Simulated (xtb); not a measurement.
Intended: IIn, charge -1, doublet, geometry from GFN2-xTB (such geometries of metal compounds can be far from the true shape) (a state made from the parent by changing its charge; the spin is typed, not shown lowest), GFN2-xTB with ALPB(water) (xtb).

The xtb input:
```
$ xtb mol.xyz --gfn 2 --chrg -1 --uhf 1 --alpb water --json

# file mol.xyz
2
In   -0.00000000   -0.00000000   -1.55479354
I     0.00000000    0.00000000    1.43745064
```

The log (banner, timings and long lists left out):

```
########################################################################
[ERROR] Program stopped due to fatal error
-2- reading geometry input 'mol.xyz' failed
-1- Error: Atom number missmatch in xyz file
 --> mol.xyz:1:1
  |
1 | 2
  | ^ found 1 atoms in input
  |
########################################################################
```

Task: Why isn't this the intended calculation, and what should change?

Result: The XYZ file lacks its comment line. The program stops before any SCF cycle: `-1- Error: Atom number missmatch in xyz file`. Mend: add the second line.
```diff
 2
+
```
The mended run converges to -5.31961 Eh.
